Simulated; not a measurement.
Ac V, configuration [Xe] 4f14 5d(3/2: 4, 5/2: 5) 6s2 6p6 (not the ground configuration). All-electron calculation, Dirac Kohn-Sham, PBE, spin-unpolarised, spherical densities, finite nucleus; Fermi nuclear charge, rms radius 5.6697 fm. Program: a radial shooting solver on a logarithmic mesh with Libxc functionals.

Normalised radial functions P(r) = r R(r) (large component), r in bohr:

r	6p1/2
0.001365	0.0120
0.001835	0.0162
0.002467	0.0219
0.003291	0.0297
0.004424	0.0408
0.005948	0.0562
0.007997	0.0769
0.01067	0.1022
0.01434	0.1320
0.01928	0.1594
0.02572	0.1717
0.03457	0.1500
0.04648	0.0730
0.0625	-0.0595
0.08336	-0.1939
0.1121	-0.2316
0.1507	-0.0733
0.2026	0.2100
0.2702	0.3334
0.3633	0.0753
0.4884	-0.3713
0.6566	-0.4697
0.8758	-0.0009
1.177	0.6581
1.583	0.9221
2.111	0.6927
2.839	0.3034
3.817	0.0739
5.131	0.0085

6p1/2: eigenvalue -60.134 eV, 4 radial nodes at r = 0.0553, 0.163, 0.382, 0.876 bohr, <r> = 1.71 bohr, 90 % of the charge inside 2.42 bohr.

The calculation behind this took 0.19 s (wall time) on one thread (processor not recorded).
